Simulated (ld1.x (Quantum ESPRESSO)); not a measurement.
## Scattering properties, PAW potential for Pu

```json
{"Element": "Pu (Z = 94)", "Generator": "ld1.x (Quantum ESPRESSO) 7.5", "Type": "PAW", "Functional": "PW91", "Relativity": "scalar-relativistic", "Frozen core": "[Xe] 4f14", "Valence charge": "26", "Reference configuration": "5d10 5f6 6s2 6p6 6d0.5 7s1.5 7p0", "Partial waves": "6s (bound): rcut 2.00, rcutus 2.30 bohr; 7s (bound): rcut 2.00, rcutus 2.30 bohr; 6p (bound): rcut 2.35, rcutus 2.85 bohr; 7p (bound, empty): rcut 2.35, rcutus 2.85 bohr; 5d (bound): rcut 1.25, rcutus 1.30 bohr; 6d (bound): rcut 1.25, rcutus 1.30 bohr; 5f (bound): rcut 1.45, rcutus 1.60 bohr; 5f channel at 3.45 Ry: rcut 1.45, rcutus 1.60 bohr", "Local potential": "all-electron potential smoothed inside 2.60 bohr (lloc = -1)", "Core correction": "Bessel-smoothed model core, default radius (core density twice the valence density)", "Augmentation charge": "BG, radius 1.10 bohr"}
```

The phase is arctan(r·u′/u) with u = r·R(r), unwrapped; energies in Ry, scanned from -10 to 5 Ry. A pole is an energy at which the radial function vanishes at the test radius. The pseudo phase is shifted by a multiple of π to meet the all-electron one at the reference energy, and phase errors are pseudo minus all-electron; the curves can meet again beyond the range given. Levels narrower than the energy grid can be missing from the lists of poles.

```json
{"channel": "s", "radius (bohr)": "3.08", "reference energy (Ry)": "-0.28", "poles, all-electron": "-3.54, 2.23", "poles, pseudo": "-3.54, 2.26", "unbroken range about the reference energy with phases within 0.05 rad": "below 4.8", "phase error 1 Ry above the reference energy (rad)": "+0.001"}
{"channel": "p", "radius (bohr)": "3.08", "reference energy (Ry)": "-0.07", "poles, all-electron": "-1.43, 3.98", "poles, pseudo": "-2.55, -1.44, 3.63", "unbroken range about the reference energy with phases within 0.05 rad": "-2.2 to 0.9", "phase error 1 Ry above the reference energy (rad)": "-0.059"}
{"channel": "d", "radius (bohr)": "3.08", "reference energy (Ry)": "-0.09", "poles, all-electron": "0.91", "poles, pseudo": "0.91", "unbroken range about the reference energy with phases within 0.05 rad": "below 2.8", "phase error 1 Ry above the reference energy (rad)": "+0.001"}
{"channel": "f", "radius (bohr)": "3.08", "reference energy (Ry)": "-0.13", "poles, all-electron": "-0.03, 3.84", "poles, pseudo": "-0.03, 3.84", "unbroken range about the reference energy with phases within 0.05 rad": "the whole range", "phase error 1 Ry above the reference energy (rad)": "+0.001"}
```

The ghost test of this file was not conclusive. Its overlap operator is not positive definite in a basis up to 400 Ry (lowest eigenvalue p -0.28), so the file is unfit for use: the generalised eigenproblem breaks down once the basis is large enough, and its test numbers describe a broken file.

Phases in the s channel:

```csv
E (Ry),all-electron,pseudo
-10.00,1.463,1.463
-9.76,1.462,1.462
-9.52,1.460,1.460
-9.28,1.458,1.458
-9.04,1.457,1.457
-8.80,1.455,1.455
-8.56,1.453,1.453
-8.32,1.451,1.451
-8.08,1.449,1.449
-7.84,1.447,1.447
-7.60,1.445,1.445
-7.36,1.442,1.442
-7.12,1.440,1.440
-6.88,1.437,1.437
-6.64,1.434,1.434
-6.40,1.431,1.431
-6.16,1.427,1.427
-5.92,1.424,1.424
-5.68,1.420,1.420
-5.44,1.415,1.415
-5.20,1.410,1.410
-4.96,1.404,1.404
-4.72,1.397,1.397
-4.48,1.389,1.389
-4.24,1.377,1.377
-4.00,1.357,1.357
-3.76,1.285,1.285
-3.52,-1.623,-1.623
-3.28,-1.729,-1.729
-3.04,-1.756,-1.756
-2.80,-1.774,-1.774
-2.56,-1.791,-1.791
-2.32,-1.809,-1.809
-2.08,-1.829,-1.829
-1.84,-1.854,-1.854
-1.60,-1.884,-1.884
-1.36,-1.924,-1.923
-1.12,-1.978,-1.978
-0.88,-2.057,-2.057
-0.64,-2.184,-2.184
-0.40,-2.409,-2.409
-0.16,-2.843,-2.843
0.08,-3.500,-3.499
0.32,-4.010,-4.009
0.56,-4.280,-4.279
0.80,-4.428,-4.427
1.04,-4.518,-4.517
1.28,-4.580,-4.579
1.52,-4.625,-4.623
1.76,-4.660,-4.658
2.00,-4.688,-4.687
2.24,-4.713,-4.711
2.48,-4.735,-4.732
2.72,-4.756,-4.752
2.96,-4.776,-4.771
3.20,-4.796,-4.790
3.44,-4.817,-4.810
3.68,-4.840,-4.831
3.92,-4.866,-4.854
4.16,-4.898,-4.881
4.40,-4.938,-4.913
4.64,-4.992,-4.955
4.88,-5.071,-5.010
```

Cost: the calculation behind this took 2.1 s of wall time on one thread (processor not recorded).
